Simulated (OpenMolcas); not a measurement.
How basis sets differ on C5H9NO (N-methylpyrrolidone (NMP))

C5H9NO: 16 atoms, total charge 0, spin state singlet. As SMILES, `CN1CCCC1=O`. The shape is that of a PBE0-D4/def2-TZVP optimisation. This is one conformer, not always the lowest.

```xyz
16

C    -0.4412   -1.7149   -1.1813
N    -0.1554   -0.5170   -0.4502
C     0.8833   -0.4493    0.5473
C     0.9445    1.0409    0.8908
C    -0.4566    1.5455    0.5689
C    -0.9857    0.5619   -0.4573
O    -1.9756    0.6868   -1.1448
H    -1.2920   -1.5145   -1.8321
H     0.4168   -2.0165   -1.7895
H    -0.6950   -2.5420   -0.5081
H     0.6252   -1.0622    1.4233
H     1.8298   -0.8283    0.1506
H     1.6751    1.5321    0.2445
H     1.2458    1.2125    1.9240
H    -0.4952    2.5616    0.1781
H    -1.1239    1.5033    1.4357
```

Quantity: the dipole moment, in D. The values are calculated.

```csv
level,kind,program,value (D),CPU time
HF/ANO-R0 (sfX2C),Hartree–Fock,OpenMolcas,1.64,6.5 s
HF/ANO-RCC-MB (DKH2),Hartree–Fock,OpenMolcas,3.86,6 s
HF/STO-3G,Hartree–Fock,OpenMolcas,2.72,2.1 s
HF/3-21G,Hartree–Fock,OpenMolcas,3.99,4.6 s
HF/6-31G* (spherical functions),Hartree–Fock,OpenMolcas,4.13,17 s
```

The values span 1.64 to 4.13 D. Magnitudes only. Sets without polarisation functions give poor dipoles. Times are those of the runs behind each value, whatever else they computed, on shared processors of several kinds: orders of magnitude only.

Hardware used for the timed runs behind this: one thread of Arm Neoverse V1 or Intel Xeon 6975P-C (Granite Rapids). The hosts were shared with other jobs.
